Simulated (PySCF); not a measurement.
Job file and geometry (Å, from GFN2-xTB) of an NMR shielding run on `O=C/C=[CH]\[GeH2][NH][GeH3]`, C3H9Ge2NO, GIAO PBE0/pcSseg-1 NMR shielding, non-relativistic, gas phase (PySCF 2.14.0, density-fitted response routines); density fitting, a coarse starting grid and PySCF grid level 2 are the driver's defaults:

```
$ OMP_NUM_THREADS=1 python probes_run.py task.json out

{"job": {"kind": "nmr", "xc": "PBE0", "basis": "pcSseg-1"}, "charge": 0, "multiplicity": 1}
O     -2.058511    -1.939270    -0.007862
C     -2.810698    -0.990138     0.040393
C     -2.366379     0.351743     0.365289
C     -1.063053     0.542829     0.585785
Ge     0.236512    -0.935377     0.458817
N      1.897296    -0.184923     0.735508
Ge     2.644706     1.052719    -0.344797
H     -3.885425    -1.118472    -0.169453
H     -3.108148     1.137842     0.410623
H     -0.697884     1.534041     0.823346
H      0.319963    -1.489356    -0.923321
H      0.091087    -1.955949     1.542560
H      2.217887    -0.161364     1.691137
H      4.091773     1.166271     0.021448
H      2.016723     2.421557    -0.225352
H      2.466551     0.576791    -1.748048
```

Problem. Write the output of this run.

Solution. 
```
coarse grid: 62920 points
cycle   1  E = -4402.1987905821  dE = -4.484e-01  |g| = 1.432e+00  |ddm| = 3.888e+00
cycle   2  E = -4401.7437591759  dE =  4.550e-01  |g| = 2.029e+00  |ddm| = 2.323e+00
cycle   3  E = -4402.3545971072  dE = -6.108e-01  |g| = 5.358e-01  |ddm| = 1.952e+00
cycle   4  E = -4402.4060377106  dE = -5.144e-02  |g| = 1.054e-01  |ddm| = 4.146e-01
cycle   5  E = -4402.4072325440  dE = -1.195e-03  |g| = 4.367e-02  |ddm| = 1.003e-01
cycle   6  E = -4402.4076448426  dE = -4.123e-04  |g| = 9.985e-03  |ddm| = 4.416e-02
cycle   7  E = -4402.4076631915  dE = -1.835e-05  |g| = 2.161e-03  |ddm| = 9.640e-03
cycle   8  E = -4402.4076641656  dE = -9.742e-07  |g| = 8.163e-04  |ddm| = 2.422e-03
final grid: 130248 points
cycle   9  E = -4402.4076907981  dE =  3.252e-07  |g| = 1.503e-03  |ddm| = 2.700e-03
cycle  10  E = -4402.4076892923  dE =  1.506e-06  |g| = 2.930e-03  |ddm| = 3.405e-03
cycle  11  E = -4402.4076913347  dE = -2.042e-06  |g| = 1.805e-04  |ddm| = 2.324e-03
cycle  12  E = -4402.4076913406  dE = -5.966e-09  |g| = 3.433e-05  |ddm| = 1.509e-04
cycle  13  E = -4402.4076913409  dE = -2.274e-10  |g| = 7.164e-06  |ddm| = 2.590e-05
converged SCF energy = -4402.4076913409

GIAO shielding tensors (ppm)
atom      isotropic    diamagn.    paramagn.     s11        s22        s33       span
  0 O     -293.909     407.712    -701.621   -879.720   -378.291    376.284   1256.005
  1 C       -8.687     246.490    -255.177    -88.100    -37.409     99.449    187.549
  2 C       44.022     259.409    -215.387    -73.923     62.647    143.342    217.265
  3 C        5.894     260.234    -254.340   -124.400    -23.740    165.823    290.223
  4 Ge    1423.593    2755.973   -1332.380   1313.379   1429.479   1527.921    214.542
  5 N      268.034     329.317     -61.284    246.816    252.261    305.024     58.208
  6 Ge    1476.942    2756.046   -1279.104   1345.230   1414.755   1670.841    325.611
  7 H       22.028      25.849      -3.821     20.019     22.058     24.007      3.989
  8 H       24.496      31.916      -7.420     20.556     23.925     29.006      8.451
  9 H       23.611      34.073     -10.462     17.545     23.472     29.818     12.273
 10 H       26.784      30.578      -3.794     18.945     24.207     37.200     18.255
 11 H       26.517      29.648      -3.132     18.671     22.995     37.884     19.214
 12 H       32.411      33.122      -0.711     21.895     29.796     45.541     23.646
 13 H       27.204      28.277      -1.073     20.160     22.217     39.236     19.076
 14 H       26.945      29.798      -2.854     19.176     22.899     38.758     19.582
 15 H       27.488      29.591      -2.103     20.734     23.670     38.060     17.326
```

Relativistic effects, spin–orbit coupling among them, are left out; they matter for Ge and for the light atoms bonded to it.

Size and cost of the density-fitted run: 212 basis functions, 91 s wall time on 1 thread of an Arm Neoverse N1, shared host; peak memory 0.96 GiB.
